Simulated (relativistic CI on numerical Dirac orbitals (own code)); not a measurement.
**Sensitivity of the levels of Pa LXXI to α and to the nuclear radius**

Calculated at this level of theory: Dirac-Coulomb-Breit CI, separate exchange-only KLI orbitals for each configuration, derivatives by finite differences, unscaled Slater integrals, QED left out (own radial code, finite nucleus).

Configuration list (outside the closed core [Ne]): 3s2.3p6.3d3, 3s2.3p5.3d4, 3s.3p6.3d4, 3p6.3d5, 3s2.3p6.3d2.4s, 3s2.3p6.3d2.4p, 3s2.3p6.3d2.4d, 3s2.3p5.3d3.4s. Levels of other configurations are missing.

With x = (α/α₀)² − 1 an excitation energy changes as ω = ω₀ + qx; K = 2q/ω₀ is the relative enhancement. Terms are leading LS components, so labels can repeat. The field-shift factor is F = δν/δ⟨r²⟩ for the transition from the lowest level.

Lowest level 3s2.3p6.3d3 2D_3/2.

| Level | ω₀ (cm⁻¹) | q (cm⁻¹) | K | F (GHz/fm²) |
| --- | --- | --- | --- | --- |
| 3s2.3p6.3d3 4F_5/2 | 1477971 | 1.622e+06 | 2.2 | 106 |
| 3s2.3p6.3d3 4P_3/2 | 1542727 | 1.622e+06 | 2.1 | 106 |
| 3s2.3p6.3d3 2H_9/2 | 1570489 | 1.593e+06 | 2.03 | 107 |
| 3s2.3p6.3d3 2G_7/2 | 1583989 | 1.61e+06 | 2.03 | 106 |
| 3s2.3p6.3d3 4P_1/2 | 1601431 | 1.619e+06 | 2.02 | 105 |
| 3s2.3p6.3d3 2D_5/2 | 1870905 | 1.645e+06 | 1.76 | 110 |
| 3s2.3p6.3d3 4F_7/2 | 3044130 | 3.239e+06 | 2.13 | 212 |
| 3s2.3p5.3d4 4D°_3/2 | 3080536 | 296800 | 0.193 | 103 |
| 3s2.3p6.3d3 4F_9/2 | 3093004 | 3.23e+06 | 2.09 | 213 |
| 3s2.3p6.3d3 4P_3/2 | 3159689 | 3.254e+06 | 2.06 | 212 |
| 3s2.3p6.3d3 2H_11/2 | 3185695 | 3.214e+06 | 2.02 | 215 |
| 3s2.3p6.3d3 2P_1/2 | 3191236 | 3.251e+06 | 2.04 | 212 |
| 3s2.3p6.3d3 4P_5/2 | 3195768 | 3.241e+06 | 2.03 | 210 |

At this charge energies of transitions that change n are usually good to better than 1 %, and those within a shell (Δn = 0) to a few per cent.
